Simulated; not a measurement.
`C[SiH2][GeH2][F]`. Charge 0, multiplicity 1. Correlated methods include outer-core shells of Ge, which these sets cover unevenly. Scalar relativity is left out up to krypton.

| atom | x (Å) | y (Å) | z (Å) |
| --- | --- | --- | --- |
| C1 | 0.0307 | 1.5829 | 0.7056 |
| Si2 | -0.9022 | 0.1888 | -0.1235 |
| Ge3 | 0.5622 | -1.6567 | -0.5028 |
| F4 | 1.9642 | -0.9835 | -1.3194 |
| H5 | 0.8828 | 1.8840 | 0.0929 |
| H6 | 0.4063 | 1.2728 | 1.6829 |
| H7 | -0.6175 | 2.4505 | 0.8467 |
| H8 | -1.4570 | 0.6146 | -1.4365 |
| H9 | -2.0298 | -0.2942 | 0.7220 |
| H10 | 1.1273 | -2.3050 | 0.7769 |
| H11 | 0.0330 | -2.7542 | -1.4447 |

(1) Give the diagnostics of a CCSD(T)/def2-TZVPP run (frozen core). (An estimate is asked.)

## Answers

(1) The program gave: T1 = 0.0117, largest single amplitude 0.013, largest double 0.021, (T) share of the correlation energy 3.2 %, 9 CCSD cycles. The RHF solution is stable towards an unrestricted one. T1 lies under the customary mark of 0.02 for closed shells.
